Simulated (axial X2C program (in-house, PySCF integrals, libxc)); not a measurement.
**What spin–orbit coupling does to TsCl⁺**

Computed with an in-house relativistic program for diatomic molecules. Spin-free means the one-electron spin-free X2C Hamiltonian; two-component (2c) means X2C with spin–orbit coupling and atomic mean-field two-electron Coulomb and Gaunt terms, so the difference of the two also holds small scalar two-electron terms. Basis: Ts dyall-cv3z [14s16p11d8f1g], Cl dyall-av3z [9s8p3d2f] (cores contracted in-house); Gaussian nuclei, density fitting, unrestricted open shells. Masses: Ts 294 u (mass number), Cl 34.969 u.

Spin-free state: M_S = 1/2, Λ = 1 (beyond evenly filled blocks: π+α, π+β, π-α); fragments Ts+ + Cl.

```tsv
level	Re (Å)	ωe (cm⁻¹)	De (eV)	μ (D)
PBE0	2.433	391.3	2.303	-0.88
BP86	2.469	363.6	2.673	-0.42
```

Dipoles are positive if Cl is the positive end and refer to the centre of mass.

Task: Within this multiplet, which Ω should lie lowest by the rule for regular and inverted multiplets?

Result: The open π shell holds three electrons, one hole, so the multiplet is inverted: Ω = Λ + 1/2 = 3/2. The PBE0 2c search agrees.

Two-component determinant lowest at the distance of the search:

Ω = 3/2 (⟨Sz⟩ = 0.54, ⟨Lz⟩ = 0.96 at PBE0); fragments Ts+ + Cl.

```
level  Re (Å)  ωe (cm⁻¹)  De (eV)  μ (D)
 PBE0   2.551      338.0    2.225  -3.58
 BP86   2.584      315.6    2.507  -3.02
```

Task: From the two tables, how do the constants change at the PBE0 level (2c against spin-free)?

Result: At the PBE0 level Re goes up by 0.118 Å and ωe decreases by 53.3 cm⁻¹; De is not compared, since the atomic limits differ or miss part of their spin–orbit lowering.

One determinant describes the state; a PBE0 search over occupations chose it and may have missed a lower one. De is counted from the lowest determinant-based energies of the atoms at the same level, without counterpoise correction. Density functionals use the spin component along the axis (collinear). A 2c atom that is not at its ground J level misses part of its spin–orbit lowering, and De is too large by that part (0.04 eV or less for light atoms). This holds for PBE0, BP86. The functionals have no current-density term, which raises determinants with orbital currents, atoms included.

Time and hardware: 4 timed runs behind this (inputs of 2 atoms) needed 4.9 to 19 s of wall time each, on one thread of Arm Neoverse V1. The hosts were shared, so the times are rough.
